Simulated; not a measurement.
Sr IV, configuration [Ar] 3d10 4s2 4p4.5 4d0.5 (fractional occupations, a model configuration). All-electron calculation, scalar-relativistic Kohn-Sham, exchange-only B88, spin-unpolarised, spherical densities, finite nucleus; Fermi nuclear charge, rms radius 4.224 fm. Program: a radial shooting solver on a logarithmic mesh with Libxc functionals.

Normalised radial functions P(r) = r R(r), r in bohr:

r,4d,5p
0.002717,0.0000,0.0008
0.003138,0.0000,0.0011
0.003624,0.0000,0.0014
0.004185,0.0000,0.0019
0.004834,0.0000,0.0024
0.005582,0.0001,0.0031
0.006447,0.0001,0.0040
0.007445,0.0001,0.0052
0.008599,0.0002,0.0067
0.00993,0.0003,0.0087
0.01147,0.0004,0.0111
0.01324,0.0006,0.0142
0.0153,0.0009,0.0181
0.01767,0.0014,0.0229
0.0204,0.0020,0.0288
0.02356,0.0030,0.0359
0.02721,0.0043,0.0443
0.03143,0.0063,0.0542
0.03629,0.0092,0.0653
0.04191,0.0132,0.0776
0.04841,0.0187,0.0904
0.0559,0.0264,0.1032
0.06456,0.0367,0.1147
0.07456,0.0504,0.1233
0.08611,0.0682,0.1271
0.09945,0.0907,0.1239
0.1148,0.1182,0.1114
0.1337,0.1526,0.0863
0.1544,0.1894,0.0504
0.1783,0.2285,0.0037
0.2059,0.2669,-0.0506
0.2378,0.3003,-0.1065
0.2747,0.3235,-0.1562
0.3172,0.3307,-0.1901
0.3664,0.3161,-0.1993
0.4231,0.2753,-0.1770
0.4886,0.2062,-0.1212
0.5643,0.1091,-0.0357
0.6517,-0.0123,0.0692
0.7527,-0.1515,0.1780
0.8692,-0.2989,0.2712
1.004,-0.4430,0.3292
1.159,-0.5711,0.3351
1.339,-0.6697,0.2784
1.546,-0.7274,0.1596
1.786,-0.7382,-0.0082
2.062,-0.7018,-0.2006
2.382,-0.6244,-0.3854
2.751,-0.5176,-0.5295
3.177,-0.3970,-0.6064
3.669,-0.2788,-0.6045
4.237,-0.1770,-0.5309
4.893,-0.1000,-0.4108
5.651,-0.0494,-0.2779
6.526,-0.0209,-0.1623
7.537,-0.0074,-0.0804
8.705,-0.0021,-0.0332
10.05,-0.0005,-0.0111
11.61,-0.0001,-0.0029

4d: eigenvalue -24.324 eV, 1 radial node at r = 0.643 bohr, <r> = 2.08 bohr, 90 % of the charge inside 3.20 bohr. 5p (empty): eigenvalue -17.172 eV, 3 radial nodes at r = 0.180, 0.594, 1.77 bohr, <r> = 3.67 bohr, 90 % of the charge inside 5.25 bohr.

Cost: the run behind this took 0.15 s (wall time) on one thread (processor not recorded).
